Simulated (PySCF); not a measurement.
# How methods differ on the excitation energy of Cf

Cf [Rn] 5f10 7s2 (high-spin determinant) → Cf [Rn] 5f9 7s2 7p1 (high-spin determinant), as a difference of total energies. Computed with PySCF 2.14 in cc-pVDZ-X2C, with the spin-free X2C one-electron Hamiltonian (Gaussian nucleus). Correlated levels: valence: [Xe] 4f14 5d10 frozen; valence and next inner shell: [Kr] 4d10 4f14 frozen. The calculations carry no spin-orbit coupling.

```
                                method  excitation energy (eV)
                                   UHF                   1.237
                                   LDA                   4.737
                                   PBE                   4.547
                                  PBE0                   3.918
                                r2SCAN                   4.314
                         MP2 (valence)                   3.962
                     SCS-MP2 (valence)                   3.851
    MP2 (valence and next inner shell)                   3.924
SCS-MP2 (valence and next inner shell)                   3.724
```

How much does correlation contribute at MP2 (valence and next inner shell)?

3.924 − (1.237) = 2.687 eV, measured against UHF.

A first-order spin-orbit estimate (lowest level to lowest level, LS coupling) adds 0.385 eV.

The basis was made for the ground configuration and has no added diffuse functions, so the excitation energy can come out too high.

One determinant can mix LS terms or lose the atom's symmetry, so its energy needn't be that of a pure term.
